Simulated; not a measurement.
All-electron atom: the actinium ion Ac41+ in [Kr] 4d10 4f2.

All-electron calculation, scalar-relativistic Kohn-Sham, SCAN, spin-polarised, spherical densities, finite nucleus; open shells are filled with parallel spins first (spin-orbit coupling, left out, can overturn this in heavy ions); meta-GGA in the generalised Kohn-Sham scheme; Fermi nuclear charge, rms radius 5.6697 fm. Program: a radial shooting solver on a logarithmic mesh with Libxc functionals.

Energy parts (eV):
part                       energy
total                  -671699.35
kinetic                 783186.68
electron-nucleus      -1606376.09
Hartree                 161706.79
exchange-correlation    -10216.73

Orbitals (lengths in bohr, moments of r in powers of bohr):
orbital  occ.  eigenvalue (eV)  <1/r>
1s down     1        -108833.8  115.7
1s up       1        -108833.7  115.7
2s up       1        -21533.81  27.27
2s down     1        -21533.56  27.27
2p up       3        -18363.48  23.16
2p down     3        -18363.27  23.16
3s up       1        -6664.175  10.14
3s down     1        -6660.082  10.15
3p up       3        -5768.998  8.974
3p down     3        -5764.519  8.981
3d up       5        -4957.208  8.340
3d down     5        -4953.595  8.346
4s up       1        -2790.911  4.671
4s down     1        -2785.009  4.663
4p up       3        -2474.642  4.221
4p down     3        -2469.163  4.214
4d up       5        -2154.778  3.907
4d down     5        -2149.029  3.899
4f up       2        -1843.847  3.648

The highest occupied level is 4f up at -1843.8 eV. The electron density at the nucleus is 5.303e+06 e/bohr^3 (large components only). For comparison, the ionisation energy in NIST's Atomic Spectra Database is 1900 eV (theoretical). In exact Kohn-Sham theory the highest level is minus the ionisation energy, but local and semilocal functionals leave it too shallow, through self-interaction and a potential that decays too fast; potentials with the right tail come closer. Summed over all electrons, <r^2> = 3.046 bohr^2, which gives a Langevin (diamagnetic) susceptibility term of -2.41 x 10^-6 cm^3/mol.

Empty levels of this run are not shown, since the potential may be unsettled where no density lies.

The run behind this took 0.17 s (wall time) on one thread (processor not recorded).
